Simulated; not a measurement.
`[F][Sn][Cl]` + `CS[SiH](Cl)Cl` → `C[S][Sn][Cl]` + `F[SiH](Cl)Cl`  (redistribution)

Isolated molecules relaxed with PBE0-D4/def2-TZVP; ΔE leaves out vibrations. CCSD(T)/CBS adds triple-zeta CCSD(T) − MP2 to the extrapolated MP2 energy (def2 sets, frozen cores). Functionals use def2-TZVPP. def2 core potentials past Kr. For Sn outer-core shells are correlated without core-valence functions, which leaves a few kJ/mol of doubt a bond. Each species was taken in one conformer, which may not be the lowest.

```json
{"level": "BHLYP-D4", "ΔE (kcal/mol)": "-18.9"}
{"level": "r2SCAN", "ΔE (kcal/mol)": "-17.6"}
```

Question: What does CCSD(T)/CBS give? (Best estimate.)

Answer: the program gave: -17.6 kcal/mol. The listed levels differ from it by -1.3, 0.0 kcal/mol.

Largest T1 diagnostic among the species: 0.016.

From PBE to PBE0 (25 % exact exchange), in def2-TZVPP and without D4, ΔE moves by −1.3 kcal/mol. In def2-TZVPP, CCSD(T) changes the Hartree–Fock value by +1.2 kcal/mol (the triples alone add +0.1 kcal/mol) and MP2 changes it by +1.3 kcal/mol.

CCSD(T)/CBS has its own doubt, a few kJ/mol and more with outer-core shells, so smaller differences from it don't rank the levels.

Wall times of runs on species here (3 to 9 atoms): BHLYP-D4/def2-TZVPP single point (4 runs), 1.4 to 12 s each; PBE0-D4/def2-TZVPP single point (4 runs), 1.4 to 9.5 s each; PBE0-D4/def2-TZVP relaxation (4 runs), 10 s to 1.7 min each; PBE0-D4/def2-TZVP vibrational analysis (3 runs), 23 s to 8.4 min each. They ran on 2 threads (processor not recorded). The program was a development build.
